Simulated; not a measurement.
Cost and result up the ladder for Rh(trop)3 (C21H15O6Rh) (43 atoms). Total charge 0; singlet. Geometry: r2SCAN-D4/def2-SVP.

```xyz
43

Rh   -0.0029   -0.0018    0.0022
O     0.2391   -1.1377   -1.6323
C     0.5753   -2.3542   -1.3652
C     0.7622   -3.2415   -2.4496
C     1.1296   -4.5843   -2.4711
C     1.4183   -5.4510   -1.4119
C     1.3991   -5.1430   -0.0477
C     1.1007   -3.9423    0.5912
C     0.7276   -2.6852    0.0633
O     0.4954   -1.7267    0.8949
H     0.5828   -2.7579   -3.4157
H     1.2009   -5.0224   -3.4731
H     1.6872   -6.4776   -1.6784
H     1.6580   -5.9671    0.6266
H     1.1509   -3.9335    1.6852
O    -0.5915    1.6428   -0.9819
C    -1.8610    1.6767   -1.2093
C    -2.3816    2.8042   -1.8845
C    -3.6834    3.1085   -2.2735
C    -4.8634    2.3774   -2.1020
C    -4.9954    1.1335   -1.4762
C    -4.0282    0.3273   -0.8818
C    -2.6360    0.5183   -0.7289
O    -1.9651   -0.3976   -0.1162
H    -1.6041    3.5360   -2.1285
H    -3.7928    4.0677   -2.7919
H    -5.7792    2.8255   -2.4990
H    -6.0119    0.7253   -1.4456
H    -4.3663   -0.6193   -0.4470
O     1.9223    0.5361    0.1556
C     2.1696    1.2639    1.1918
C     3.5024    1.6866    1.3995
C     4.0589    2.4747    2.4034
C     3.4508    3.0775    3.5093
C     2.0981    3.0153    3.8596
C     1.0423    2.3641    3.2274
C     1.0157    1.5747    2.0550
O    -0.1157    1.0727    1.6913
H     4.1796    1.3173    0.6221
H     5.1372    2.6439    2.3062
H     4.1016    3.6586    4.1697
H     1.8199    3.5602    4.7688
H     0.0529    2.4542    3.6882
```

The program on 2 threads of AMD EPYC 7R13 on a shared host and a share (18 GiB) of an NVIDIA H100 80GB HBM3. Times are rough, and most runs start from the orbitals of an earlier one. No level here is sound enough to serve as a yardstick. Binding counts from free atoms at the same level (Rh quartet, O triplet, C triplet, H doublet; other spins of the atoms weren't run), without zero-point energy or a counterpoise term.

In the def2 sets Rh takes a core potential; there is no spin–orbit coupling. B3LYP takes the VWN-RPA correlation. Single mean-field runs in def2-SVP, def2-TZVP are fitted with def2-universal-jkfit.

Run but left out: MP2/def2-SVP (restricted singlet, unstable towards broken spin symmetry).

| level | functions | wall time |
| --- | --- | --- |
| PBE0-D4/def2-SVP | 484 | 5.5 s |
| PBE-D4/def2-SVP | 484 | 5.5 s |
| BLYP-D4/def2-TZVP | 967 | 9 s |
| B3LYP-D4/def2-TZVP | 967 | 12 s |
| PBE-D4/def2-TZVP | 967 | 13 s |
| PBE0-D4/def2-TZVP (with forces) | 967 | 13 s |
| r2SCAN0-D4/def2-TZVP | 967 | 13 s |
| r2SCAN-D4/def2-TZVP (with forces) | 967 | 19 s |

Task: Estimate what each level gives for the binding energy per atom (eV).

Result: 
```tsv
level	binding energy per atom (eV)	remarks
PBE0-D4/def2-SVP	5.33	restricted SCF unstable in HF
PBE-D4/def2-SVP	5.52	–
BLYP-D4/def2-TZVP	5.22	restricted SCF unstable in HF
B3LYP-D4/def2-TZVP	5.16	restricted SCF unstable in HF
PBE-D4/def2-TZVP	5.42	restricted SCF unstable in HF
PBE0-D4/def2-TZVP (with forces)	5.24	restricted SCF unstable in HF
r2SCAN0-D4/def2-TZVP	5.07	restricted SCF unstable in HF
r2SCAN-D4/def2-TZVP (with forces)	5.23	restricted SCF unstable in HF
```
